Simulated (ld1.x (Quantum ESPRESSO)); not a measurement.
## An odd input for ld1.x (Quantum ESPRESSO) 7.5 (plutonium)

Command:

```bash
ld1.x < Pu.in > Pu.out
```

Input:

```
&input
   title='Pu', zed=94., rel=1, dft='PZ', iswitch=3,
   config='[Rn] 5f6 6d0 7s1 7p0',
   nld=4, rlderiv=3.75, eminld=-6.0, emaxld=5.0, deld=0.02
 /
 &inputp
   pseudotype=3, lpaw=.true., tm=.true., lloc=-2, rcloc=2.45,
   nlcc=.true., new_core_ps=.true.,
   which_augfun='PSQ', rmatch_augfun=3.50,
   file_pseudopw='Pu.UPF', file_wfcaegen='ae.wfc', file_wfcncgen='nc.wfc', file_beta='beta', file_chi='chi', file_wfcusgen='us.wfc'
 /
8
6S  1  0   2.00   0.00  1.80  2.45  0.0
7S  2  0   1.00   0.00  1.80  2.45  0.0
6P  2  1   6.00   0.00  2.30  2.65  0.0
7P  3  1   0.00   0.00  2.30  2.65  0.0
6D  3  2   0.00   0.00  2.45  3.45  0.0
6D  3  2   0.00   4.25  2.45  3.45  0.0
5F  4  3   6.00   0.00  1.25  1.30  0.0
5F  4  3   0.00   0.70  1.25  1.30  0.0
 &test
   configts(1)='5f6 6s2 6p6 6d0 7s1 7p0'
 /
```

Output (end):

```
     s(3D/3D) =  1.000000  <r> =   0.1347  <r2> =    0.0212  r(max) =   0.1115
     s(5S/5S) =  1.000000  <r> =   0.6385  <r2> =    0.4557  r(max) =   0.6106
     s(5P/5P) =  1.000000  <r> =   0.7208  <r2> =    0.5831  r(max) =   0.6748
     s(4D/4D) =  1.000000  <r> =   0.3464  <r2> =    0.1380  r(max) =   0.3188
     s(6S/6S) =  1.000000  <r> =   1.4148  <r2> =    2.2382  r(max) =   1.2927
     s(5D/5D) =  1.000000  <r> =   0.8435  <r2> =    0.8084  r(max) =   0.7647
     s(4F/4F) =  1.000000  <r> =   0.3405  <r2> =    0.1354  r(max) =   0.2744
     s(6P/6P) =  1.000000  <r> =   1.7741  <r2> =    3.5504  r(max) =   1.5593
     s(5F/5F) =  1.000000  <r> =   1.4129  <r2> =    2.5439  r(max) =   0.9942
     s(6D/6D) =  1.000000  <r> =   3.0619  <r2> =   10.9935  r(max) =   2.3850
     s(7S/7S) =  1.000000  <r> =   3.7256  <r2> =   15.5384  r(max) =   3.3009
     s(7P/7P) =  1.000000  <r> =   5.0302  <r2> =   28.3446  r(max) =   4.4558

     ------------------------ End of All-electron run ------------------------

     --------------------- Generating PAW atomic setup --------------------

      Generating local potential from pseudized AE potential:
      Matching radius rcloc =   2.4500
      Enforcing V''(0)=0 (lloc=-2)

      Local pseudo, rcloc= 2.476 Estimated cut-off energy=     5.23 Ry

      Computing core charge for nlcc:

       r > 1.03 : true rho core
      Core charge pseudized with two Bessel functions
      Integrated core pseudo-charge :  29.37
      Wfc-us  6S rcutus= 2.476  Estimated cut-off energy=     9.31 Ry
      Wfc-us  7S rcutus= 2.476  Estimated cut-off energy=    18.88 Ry
      Wfc-us  6P rcutus= 2.669  Estimated cut-off energy=    11.96 Ry
      Wfc-us  7P rcutus= 2.669  Estimated cut-off energy=    21.90 Ry
      Wfc-us  6D rcutus= 3.427  Estimated cut-off energy=     9.82 Ry
      Wfc-us  6D rcutus= 3.427  Estimated cut-off energy=    13.94 Ry
      Wfc-us  5F rcutus= 1.293  Estimated cut-off energy=    93.00 Ry
      Wfc-us  5F rcutus= 1.293  Estimated cut-off energy=    97.67 Ry

     Required augmentation: PSQ   radius:    3.500000

 %%%%%%%%%%%%%%%%%%%%%%%%%%%%%%%%%%%%%%%%%%%%%%%%%%%%%%%%%%%%%%%%%%%%%%%%%%%%%%
     Error in routine find_q (1):
     problem finding q
 %%%%%%%%%%%%%%%%%%%%%%%%%%%%%%%%%%%%%%%%%%%%%%%%%%%%%%%%%%%%%%%%%%%%%%%%%%%%%%

     stopping ...
```

**Question.** This input was made by a single change from one that runs to its end. What was changed?

**Answer.** The change: augmentation radius set to 3.50 bohr. The program stops during the generation: "find_q: problem finding q".

Time and hardware: of two timed runs behind this (1 unconverged or failed), the shorter lasted 0.23 s of wall time and the longer 3.5 s, on one thread (processor not recorded).
